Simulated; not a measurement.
Relative stability

Two relaxed structures of CH4F2Si, singlet (PBE0-D4/def2-TZVP; forces vanish, vibrations not checked).

A:

| atom | x (Å) | y (Å) | z (Å) |
| --- | --- | --- | --- |
| F1 | 0.9054 | -0.9497 | 1.6416 |
| C2 | -0.8274 | 0.0549 | -0.3302 |
| F3 | 1.8623 | -0.6671 | -0.7094 |
| Si4 | 0.8783 | -0.0134 | 0.3559 |
| H5 | 1.4447 | 1.2944 | 0.7437 |
| H6 | -1.5186 | 0.4801 | 0.4014 |
| H7 | -1.1784 | -0.9456 | -0.5936 |
| H8 | -0.8552 | 0.6765 | -1.2284 |

B:

| atom | x (Å) | y (Å) | z (Å) |
| --- | --- | --- | --- |
| F1 | 0.9191 | -0.7847 | 1.4756 |
| C2 | 0.8885 | 0.0062 | 0.3623 |
| F3 | 1.7441 | -0.5419 | -0.5505 |
| Si4 | -0.8915 | 0.0681 | -0.3547 |
| H5 | 1.2999 | 0.9824 | 0.6468 |
| H6 | -1.7823 | 0.6560 | 0.6757 |
| H7 | -1.3067 | -1.3137 | -0.6912 |
| H8 | -0.8711 | 0.9275 | -1.5639 |

Basis: def2-TZVPP; cores frozen in the correlated methods. B3LYP uses VWN-RPA correlation.

Problem. Which structure is lower at CCSD(T), and by how much? (To be estimated.)

Solution. Computed: A, by 112.78 kcal/mol (electronic energy, against the other). By their contacts, A is CH₄F₂Si ([CH3][SiH]([F])[F]) and B is CH₄F₂Si ([F][CH]([F])[SiH3]).

All methods give the same order:

```
   method  E(B) − E(A) (kcal/mol)
   PBE-D4                  104.83
r2SCAN-D4                  111.56
  PBE0-D4                  108.60
 B3LYP-D4                  109.84
  wB97M-V                  111.28
       HF                  113.67
      MP2                  117.97
     CCSD                  113.55
  CCSD(T)                  112.78
```

No T1 diagnostic of these runs exceeds 0.013.

Labels in which every atom is bracketed show which atoms are joined, not bond orders.

For scale, one of the runs: CCSD(T)/def2-TZVPP, 191 basis functions, launched by `dft run in.yaml --threads 2 --pin off --events-out ev --progress --plain --max-ram 4352MiB`. Time: 63 s of wall clock on 2 CPU threads of an Arm Neoverse V2; the host was shared. Peak host memory: 2.2 GiB.
